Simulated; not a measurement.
Species: Fm. Configuration: [Rn] 5f12 7s2.

Calculated with a radial shooting solver on a logarithmic mesh with Libxc functionals: scalar-relativistic Kohn-Sham, r2SCAN, spin-unpolarised, spherical densities, finite nucleus; meta-GGA in the generalised Kohn-Sham scheme; Fermi nuclear charge, rms radius 5.89 fm (estimated from 0.836 A^(1/3) + 0.57 fm).

Energy parts (hartree):
total: -34696.8838
kinetic: 42396.3686
electron-nucleus: -89308.8637
Hartree: 12766.1366
exchange-correlation: -550.5253

Orbitals (lengths in bohr, moments of r in powers of bohr; <r^-3> diverges for s and p1/2):
| orbital | occ. | eigenvalue (hartree) | <r^-3> | <r^2> |
|---|---|---|---|---|
| 1s | 2 | -5244.533 | - | 0.0002050 |
| 2s | 2 | -1014.872 | - | 0.003025 |
| 2p | 6 | -815.6689 | 68370 | 0.002845 |
| 3s | 2 | -263.4728 | - | 0.01941 |
| 3p | 6 | -209.0635 | 17180 | 0.02160 |
| 3d | 10 | -167.6879 | 1749 | 0.01816 |
| 4s | 2 | -70.55850 | - | 0.08797 |
| 4p | 6 | -52.80189 | 4723 | 0.1051 |
| 4d | 10 | -36.95492 | 446.1 | 0.1138 |
| 4f | 14 | -20.95382 | 102.6 | 0.1078 |
| 5s | 2 | -16.21290 | - | 0.3615 |
| 5p | 6 | -10.55529 | 1201 | 0.4658 |
| 5d | 10 | -5.12092 | 95.90 | 0.6285 |
| 6s | 2 | -2.25079 | - | 1.771 |
| 6p | 6 | -0.95007 | 175.5 | 2.922 |
| 5f | 12 | -0.18859 | 11.38 | 1.577 |
| 7s | 2 | -0.15175 | - | 17.37 |
| 7p | 0 | -0.02095 | 9.411 | 34.96 |
| 6d | 0 | -0.01011 | 2.901 | 17.62 |

The highest occupied level is 7s at -4.129 eV. Summed over all electrons, <r^2> = 88.37 bohr^2, which gives a Langevin (diamagnetic) susceptibility term of -70 x 10^-6 cm^3/mol.

The calculation behind this took 0.24 s of wall time on one thread (processor not recorded).
